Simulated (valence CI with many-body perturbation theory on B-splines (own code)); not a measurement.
## Energy levels of Ts112+

Computed by relativistic CI+MBPT: three valence electrons over a frozen Dirac-Fock core [He], a basis of 11 s, 11 p, 10 d, 8 f, 5 g, 2 h functions for each j, with the one-electron correlation potential Σ1 (screened to all orders), the two-electron term Σ2, the three-electron term Σ3, Breit, model QED; selected single and double excitations, second order for the rest, scaled by the run's own slope (own B-spline code, finite nucleus).

No measured spectrum was set against this ion. As an estimate, large intervals hold to a few tenths of a per cent, small ones and those within an open d or f shell to about a per cent. The start configuration was taken from a lighter ion of the sequence.

Levels 136 to 180 of 241, with energies above the lowest level, (2s^2 2p1/2) J=1/2. "Leading %" is the weight of the configuration and term that name the level; weights of strongly mixed levels are sums over their largest components and can fall short. In the jj column 3d3/2^4 stands for four electrons in 3d with j = 3/2. Lifetimes count E1, E2, E3, M1 and M2 decay at the calculated energies, and are blank where another channel may lead or the interval is too uncertain; long ones can be off by a factor of two.

```csv
No.,Configuration,Term,J,E (eV),Leading %,Second component,Lifetime,Leading jj
136,2s2p5f,²F,7/2,53916,32,30 % 2s2p5f ⁴D,806 as,2s 2p1/2 5f7/2 (100 %)
137,2s2p5g,²H°,9/2,53916,43,29 % 2s2p5g ⁴H°,1.34 fs,2s 2p1/2 5g7/2 (100 %)
138,2s2p5g,⁴H°,7/2,53916,32,32 % 2s2p5g ²G°,1.34 fs,2s 2p1/2 5g7/2 (100 %)
139,2s2p5g,²F°,5/2,53916,44,42 % 2s2p5g ⁴G°,1.34 fs,2s 2p1/2 5g7/2 (100 %)
140,2s2p5f,²D,5/2,53916,42,26 % 2s2p5f ²F,804 as,2s 2p1/2 5f7/2 (100 %)
141,2s2p5g,⁴F°,9/2,53930,26,24 % 2s2p5g ²H°,1.39 fs,2s 2p1/2 5g9/2 (100 %)
142,2s2p5g,²H°,11/2,53965,44,29 % 2s2p5g ⁴H°,1.39 fs,2s 2p1/2 5g9/2 (100 %)
143,2s2p5g,⁴F°,9/2,53965,32,32 % 2s2p5g ²G°,1.39 fs,2s 2p1/2 5g9/2 (100 %)
144,2s2p5g,²F°,7/2,53965,43,25 % 2s2p5g ²G°,1.39 fs,2s 2p1/2 5g9/2 (100 %)
145,2p²5p,²P°,3/2,54064,38,18 % 2p²5p ⁴D°,1.56 fs,2p1/2^2 5p3/2 (96 %)
146,2p²5d,²D,3/2,54074,44,30 % 2p²5d ⁴F,1.04 fs,2p1/2^2 5d3/2 (96 %)
147,2p²5d,²D,5/2,54262,39,17 % 2p²5d ⁴D,427 as,2p1/2^2 5d5/2 (96 %)
148,2p²5f,²F°,5/2,54266,43,28 % 2p²5f ⁴G°,766 as,2p1/2^2 5f5/2 (96 %)
149,2p²5f,²F°,7/2,54350,39,16 % 2p²5f ²G°,802 as,2p1/2^2 5f7/2 (96 %)
150,2p²5g,²G,7/2,54350,43,26 % 2p²5g ⁴H,1.34 fs,2p1/2^2 5g7/2 (96 %)
151,2p²5g,²G,9/2,54399,40,17 % 2p²5g ⁴F,1.39 fs,2p1/2^2 5g9/2 (96 %)
152,2s2p3p,⁴D,7/2,55123,100,,2.95 fs,2s 2p3/2 3p3/2 (100 %)
153,2s2p3p,²P,3/2,55150,55,32 % 2s2p3p ⁴S,685 as,2s 2p3/2 3p3/2 (100 %)
154,2s²6s,²S,1/2,55174,96,,1.41 fs,2s^2 6s (96 %)
155,2s2p3p,⁴P,5/2,55185,54,41 % 2s2p3p ²D,774 as,2s 2p3/2 3p3/2 (100 %)
156,2s²6p,²P°,1/2,55185,96,,1.51 fs,2s^2 6p1/2 (96 %)
157,2s2p3p,²S,1/2,55200,46,39 % 2s2p3p ²P,411 as,2s 2p3/2 3p3/2 (100 %)
158,2s2p3d,⁴D°,5/2,55250,42,24 % 2s2p3d ²D°,74.5 as,2s 2p3/2 3d3/2 (100 %)
159,2s2p3d,²F°,7/2,55256,51,41 % 2s2p3d ⁴F°,76.9 as,2s 2p3/2 3d3/2 (99 %)
160,2s2p3d,⁴D°,3/2,55266,43,39 % 2s2p3d ⁴P°,69.3 as,2s 2p3/2 3d3/2 (100 %)
161,2s2p3d,⁴P°,1/2,55285,80,17 % 2s2p3d ⁴D°,76.2 as,2s 2p3/2 3d3/2 (100 %)
162,2s2p3p,²D,5/2,55326,70,18 % 2s2p3p ⁴D,298 as,2s 2p3/2 3p3/2 (100 %)
163,2s2p6s,⁴P°,1/2,55347,73,27 % 2s2p6s ²P°,1.42 fs,2s 2p1/2 6s (100 %)
164,2s2p6p,⁴D,1/2,55355,62,22 % 2s2p6p ²P,1.07 fs,2s 2p1/2 6p1/2 (100 %)
165,2s2p3p,²P,3/2,55364,56,30 % 2s2p3p ²D,311 as,2s 2p3/2 3p3/2 (100 %)
166,2s2p3p,²S,1/2,55372,57,20 % 2s2p3p ²P,431 as,2s 2p3/2 3p3/2 (99 %)
167,2s2p6s,⁴P°,3/2,55380,56,44 % 2s2p6s ²P°,1.26 fs,2s 2p1/2 6s (100 %)
168,2s2p6s,²P°,1/2,55384,84,16 % 2s2p6s ⁴P°,1.39 fs,2s 2p1/2 6s (100 %)
169,2s2p6p,⁴D,3/2,55387,37,37 % 2s2p6p ²D,896 as,2s 2p1/2 6p1/2 (100 %)
170,2s2p6p,⁴P,1/2,55395,38,21 % 2s2p6p ²P,1.22 fs,2s 2p1/2 6p1/2 (99 %)
171,2s2p3d,²D°,3/2,55433,56,12 % 2s2p3d ⁴F°,59.9 as,2s 2p3/2 3d3/2 (92 %)
172,2s2p3d,²F°,5/2,55439,66,17 % 2s2p3d ⁴F°,66.7 as,2s 2p3/2 3d3/2 (97 %)
173,2s2p3d,²P°,1/2,55459,65,21 % 2s2p3d ⁴D°,60.4 as,2s 2p3/2 3d3/2 (90 %)
174,2p²3p,⁴D°,5/2,55481,49,36 % 2p²3p ⁴P°,311 as,2p1/2 2p3/2 3p3/2 (99 %)
175,2p²3p,²F°,7/2,55482,66,33 % 2p²3p ⁴D°,363 as,2p1/2 2p3/2 3p3/2 (99 %)
176,2p²3p,²P°,1/2,55487,38,25 % 2p²3p ⁴P°,330 as,2p1/2 2p3/2 3p3/2 (90 %)
177,2p²3p,²D°,3/2,55489,47,33 % 2p²3p ²P°,404 as,2p1/2 2p3/2 3p3/2 (92 %)
178,2p²3p,⁴S°,3/2,55543,36,20 % 2p²3p ²D°,320 as,2p1/2 2p3/2 3p3/2 (100 %)
179,2p²3p,²D°,5/2,55544,67,14 % 2p²3p ²F°,378 as,2p1/2 2p3/2 3p3/2 (98 %)
180,2p²3d,²F,5/2,55578,45,44 % 2p²3d ⁴F,297 as,2p1/2 2p3/2 3d3/2 (100 %)
```

The run behind this took 1.9 min on one thread of Arm Neoverse V2. The host was shared with other jobs.
